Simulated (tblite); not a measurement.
CH8OSSi2.
SMILES with atom numbers: `[CH3:1][Si@H:2]([OH:3])[S:4][SiH3:5]` (hydrogens: H6, H7, H8 on C1; H9 on Si2; H10 on O3; H11, H12, H13 on Si5)

Computed geometry: GFN2-xTB, gas phase.

Problem. List the bond lengths, angles and torsions at this level.

Solution. 
| bond | length (Å) |
| --- | --- |
| C1–Si2 | 1.890 |
| Si2–O3 | 1.618 |
| Si2–S4 | 2.167 |
| S4–Si5 | 2.134 |
| C1–H6, C1–H7, C1–H8 | 1.086 |
| Si2–H9 | 1.460 |
| O3–H10 | 0.954 |
| Si5–H11, Si5–H12, Si5–H13 | 1.456 |

Bonds in one row agree within 0.01 Å and their mean is given. A selection of angles:
| angle | degrees |
| --- | --- |
| Si2–C1–H6 | 111.4 |
| Si2–C1–H8 | 110.1 |
| H6–C1–H7 | 107.9 |
| C1–Si2–O3 | 107.3 |
| C1–Si2–S4 | 112.3 |
| C1–Si2–H9 | 113.3 |
| O3–Si2–S4 | 106.4 |
| O3–Si2–H9 | 110.7 |
| S4–Si2–H9 | 106.6 |
| Si2–O3–H10 | 121.3 |
| Si2–S4–Si5 | 104.1 |
| S4–Si5–H11 | 103.4 |
| S4–Si5–H12 | 109.0 |
| S4–Si5–H13 | 108.3 |
| H11–Si5–H12 | 112.6 |
| H12–Si5–H13 | 110.3 |

Dihedral angles: C1–Si2–S4–Si5 -57° (synclinal); H10–O3–Si2–C1 -146° (anticlinal).

Si5 (SiH3 silicon) is distorted tetrahedral (angles from 103.4° to 112.8°). The S–Si distances run from 2.134 Å (S4–Si5, drawn single) to 2.167 Å (Si2–S4, drawn single), a spread of 0.033 Å. Si2 (oxygen-bound silicon) is distorted tetrahedral (angles from 106.4° to 113.3°).

Point group: C1 (no symmetry element, even within 0.4 Å). Its GFN2-xTB frequencies are all real (lowest 32 cm⁻¹). The numbers are those of one conformer (C1–Si2–O3–H -146°, C1–Si2–S4–Si5 -57°). 3 starts were optimised and ended at 0.00, 0.46 and 0.77 kcal/mol (GFN2-xTB); the lowest of these is shown.

On one thread, Arm Neoverse N1 (aarch64), shared host with 64 logical CPUs at a one-minute load of 60, this took 1.3 s wall. These figures are those of the optimisation.
